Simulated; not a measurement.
A set of 12 reactions (group exchange), with CCSD(T)/CBS values in kJ/mol:

```
                                                                                 reaction      ΔE
            `O[Si]([SiH3])([SiH3])Cl` + `FC(F)Br` → `O[Si]([SiH3])(Cl)Br` + `FC(F)[SiH3]`  -132.4
                            `[SiH3]O[SiH2]BS` + `FCC1CO1` → `FC[SiH2]BS` + `[SiH3]OC1CO1`   163.8
`[F][In]([F])[SeH]` + `[Cl][GeH]([Cl])[Cl]` → `[Cl][Ge]([Cl])([Cl])[SeH]` + `[F][InH][F]`    43.7
                                                  `NC[TeH]` + `C#C` → `C#C[TeH]` + CH₃NH₂    -9.6
                                                    `CCC#CCC` + `CCC` → `CCC#CCCC` + `CC`    -1.7
                                  `CO[Si](O)(Cl)Cl` + `CCCS` → `CO[Si](S)(Cl)Cl` + `CCCO`    91.1
                                   `C[O][AlH][SeH]` + `OCF` → `OC(F)[SeH]` + `C[O][AlH2]`   172.9
             `[OH][Al]([OH])[CH]1B[SiH2]1` + `CC` → `C[CH2][Al]([OH])[OH]` + `B1C[SiH2]1`    83.3
                           `C[Si](F)(F)N=C=O` + `C=COCC` → `C[SiH](F)N=C=O` + `C=COC(C)F`   205.2
                                    `[SiH3]OCCCl` + `C[SiH3]` → `C[SiH2]CCCl` + `O[SiH3]`   -79.4
                            `C[SiH2][NH][SnH3]` + `C=NCC` → `C=NC[SiH2]C` + `C[NH][SnH3]`   121.4
                                                `BOBF` + `OC/N=C\F` → `OBOBF` + `C/N=C\F`  -212.9
```

Computed with an electronic-structure code on PBE0-D4/def2-TZVP structures; ΔE is electronic, products minus reactants. CBS: MP2 limit from def2 TZ/QZ plus the TZ coupled-cluster correction, frozen cores. This one scheme is used for every species. Double bonds are as drawn, so ΔE can hold a change between cis and trans. DFT in def2-TZVPP. B3LYP here is the variant with VWN-RPA as its local correlation; programs differ in this. def2 core potentials past Kr. For Br, Ge, In, Se, Sn, Te outer-core shells are correlated without core-valence functions, which leaves a few kJ/mol of doubt a bond. Scalar relativity is left out up to krypton. Each species was taken in one conformer, which may not be the lowest.

(1) Give the mean, mean absolute and largest difference (level minus CCSD(T)/CBS, kJ/mol) for: PBE0-D4, B3LYP-D4, ωB97X-V, ωB97M-V, PBE, PBE0, B3LYP, HF/def2-TZVPP, SCS-MP2/def2-TZVPP, CCSD/def2-TZVPP, CCSD(T)/def2-TZVPP, SCS-MP2/def2-QZVPP, HF/CBS(def2), MP2/CBS(def2). (Best estimate.)

The largest T1 diagnostic in the set is 0.017, for `[F][InH][F]` (customary mark 0.02).

CCSD(T)/CBS is a level of theory with its own doubt, and the functionals carry their triple-zeta basis error, so these figures describe this set and don't rank the functionals.

## Answers

(1) Computed: 
| level | mean | mean absolute | largest |
| --- | --- | --- | --- |
| PBE0-D4 | -3.0 | 6.2 | 15.3 |
| B3LYP-D4 | -3.0 | 5.5 | -8.3 |
| ωB97X-V | -2.5 | 5.7 | -12.0 |
| ωB97M-V | -3.1 | 3.6 | -7.6 |
| PBE | -5.7 | 10.6 | 23.5 |
| PBE0 | -2.8 | 6.2 | 14.7 |
| B3LYP | -2.7 | 6.5 | -13.9 |
| HF/def2-TZVPP | 3.7 | 8.9 | 21.6 |
| SCS-MP2/def2-TZVPP | 0.0 | 2.7 | -6.7 |
| CCSD/def2-TZVPP | 0.2 | 2.1 | 5.9 |
| CCSD(T)/def2-TZVPP | -0.5 | 2.7 | 7.1 |
| SCS-MP2/def2-QZVPP | 0.5 | 2.7 | 6.8 |
| HF/CBS(def2) | 4.3 | 9.3 | 21.5 |
| MP2/CBS(def2) | 0.3 | 4.6 | -9.0 |

Wall times of runs on species here (4 to 19 atoms): PBE0-D4/def2-TZVPP single point (47 runs), 0.4 to 20 s each on 2 to 4 threads, plus one NVIDIA H100 GPU for 4 of the runs; wB97X-V/def2-TZVPP single point (47 runs), 0.85 to 30 s each on 2 to 4 threads, plus one NVIDIA H100 GPU for 4 of the runs; wB97M-V/def2-TZVPP single point (47 runs), 1.1 to 68 s each on 2 to 4 threads, plus one NVIDIA H100 GPU for 4 of the runs; CCSD(T)/def2-QZVPP single point (3 runs), 10 s to 4.8 min each on 2 threads, plus one NVIDIA H100 GPU for one of the runs; PBE0-D4/def2-TZVP relaxation (47 runs), 2.4 s to 2 min each on 2 to 4 threads, plus one NVIDIA H100 GPU for 5 of the runs; PBE0-D4/def2-TZVP vibrational analysis (37 runs), 6 s to 5.5 min each on 2 to 4 threads, plus one NVIDIA H100 GPU for 2 of the runs. They ran on various AMD EPYC, Arm Neoverse and Intel Xeon processors (where recorded). Some hosts and some GPUs were shared, so the times are rough. The program was a development build.
